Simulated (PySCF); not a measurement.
A series of related molecules.

All values: CAM-B3LYP/def2-SVPD (PySCF) at GFN2-xTB geometries, gas phase, one conformer each. Core orbitals are frozen in the response; Δα² is half the sum of the squared differences of the principal polarisabilities.

(1) Rank by dipole moment, lowest first.
A. `[O:1]=[C:2]([OH:3])[Si@@H:4]1[CH2:5][CH2:6][SiH2:7][O:8]1` with O1–C2–O3–H -2°, O1–C2–Si4–C5 -122°, C2–Si4–C5–C6 -143°, Si4–C5–C6–Si7 32°, C5–C6–Si7–O8 -24°, C6–Si7–O8–Si4 4°
B. `[CH3:1][CH2:2][Si@@H:3]1[CH2:4][CH2:5][SiH2:6][O:7]1` with C1–C2–Si3–C4 -67°, C2–Si3–C4–C5 -142°, Si3–C4–C5–Si6 30°, C4–C5–Si6–O7 -23°, C5–Si6–O7–Si3 5°
C. `[CH2:1]=[N:2][Si@H:3]1[CH2:4][CH2:5][SiH2:6][O:7]1` with C1–N2–Si3–C4 123°, N2–Si3–C4–C5 134°, Si3–C4–C5–Si6 -30°, C4–C5–Si6–O7 25°, C5–Si6–O7–Si3 -9°
D. `[F:1][Si@H:2]1[CH2:3][CH2:4][SiH2:5][O:6]1` with F1–Si2–C3–C4 93°, Si2–C3–C4–Si5 26°, C3–C4–Si5–O6 -21°, C4–Si5–O6–Si2 7°

(2) Rank by mean static polarisability, highest first.
A. `F[Si@H]1CC[SiH2]O1`
B. `O=C(O)[Si@@H]1CC[SiH2]O1`
C. `CC[Si@H]1O[SiH2]CC1`
D. `C(#C)[Si@H]1CC[SiH2]O1`

(3) Rank by HOMO energy, highest first.
A. `O=C(O)[Si@@H]1CC[SiH2]O1`
B. `C=N[Si@H]1CC[SiH2]O1`
C. `NC[Si@H]1CC[SiH2]O1`
D. `F[Si@H]1CC[SiH2]O1`

Answers

(1) B (1.52 D), C (1.97 D), D (2.68 D), A (2.95 D).

(2) C (14.22 Å³), D (13.71 Å³), B (13.39 Å³), A (10.40 Å³).

(3) C (-7.80 eV), B (-8.52 eV), A (-9.21 eV), D (-9.85 eV).

All values together:

```
                  SMILES     formula  μ (D)  HOMO (eV)  LUMO (eV)  α (Å³)  Δα (Å³)  electrons  α per electron (Å³)
O=C(O)[Si@@H]1CC[SiH2]O1   C3H8O3Si2   2.95      -9.21       0.21   13.39     3.28         78                0.172
     NC[Si@H]1CC[SiH2]O1  C3H11NOSi2   2.05      -7.80       1.03   13.82     2.44         72                0.192
    CC[Si@@H]1CC[SiH2]O1   C4H12OSi2   1.52      -9.28       1.19   14.22     3.46         72                0.198
    C#C[Si@H]1CC[SiH2]O1    C4H8OSi2   1.62      -9.31       0.69   13.71     4.70         68                0.202
      F[Si@H]1CC[SiH2]O1   C2H7FOSi2   2.68      -9.85       1.00   10.40     1.82         64                0.163
    C=N[Si@H]1CC[SiH2]O1   C3H9NOSi2   1.97      -8.52       0.21   13.60     4.82         70                0.194
```

Conformers: `[O:1]=[C:2]([OH:3])[Si@@H:4]1[CH2:5][CH2:6][SiH2:7][O:8]1` with O1–C2–O3–H -2°, O1–C2–Si4–C5 -122°, C2–Si4–C5–C6 -143°, Si4–C5–C6–Si7 32°, C5–C6–Si7–O8 -24°, C6–Si7–O8–Si4 4°; `[NH2:1][CH2:2][Si@H:3]1[CH2:4][CH2:5][SiH2:6][O:7]1` with H–N1–C2–Si3 -60° and 57°, N1–C2–Si3–C4 -159°, C2–Si3–C4–C5 94°, Si3–C4–C5–Si6 28°, C4–C5–Si6–O7 -24°, C5–Si6–O7–Si3 10°; `[CH3:1][CH2:2][Si@@H:3]1[CH2:4][CH2:5][SiH2:6][O:7]1` with C1–C2–Si3–C4 -67°, C2–Si3–C4–C5 -142°, Si3–C4–C5–Si6 30°, C4–C5–Si6–O7 -23°, C5–Si6–O7–Si3 5°; `[CH:1]#[C:2][Si@H:3]1[CH2:4][CH2:5][SiH2:6][O:7]1` with C2–Si3–C4–C5 137°, Si3–C4–C5–Si6 -29°, C4–C5–Si6–O7 24°, C5–Si6–O7–Si3 -9°; `[F:1][Si@H:2]1[CH2:3][CH2:4][SiH2:5][O:6]1` with F1–Si2–C3–C4 93°, Si2–C3–C4–Si5 26°, C3–C4–Si5–O6 -21°, C4–Si5–O6–Si2 7°; `[CH2:1]=[N:2][Si@H:3]1[CH2:4][CH2:5][SiH2:6][O:7]1` with C1–N2–Si3–C4 123°, N2–Si3–C4–C5 134°, Si3–C4–C5–Si6 -30°, C4–C5–Si6–O7 25°, C5–Si6–O7–Si3 -9°.

Question: How closely does the mean polarisability follow the number of electrons in this set?

Answer: The correlation coefficient is 0.63; α per electron runs from 0.163 to 0.202 Å³.

Cost: 6 timed runs behind this (TDDFT CAM-B3LYP/def2-SVPD; inputs of 13 to 19 atoms) needed 53 s to 1.8 min of wall time each (median 82 s), on one thread of various Arm Neoverse and Intel Xeon processors. The hosts were shared, so the times are rough.
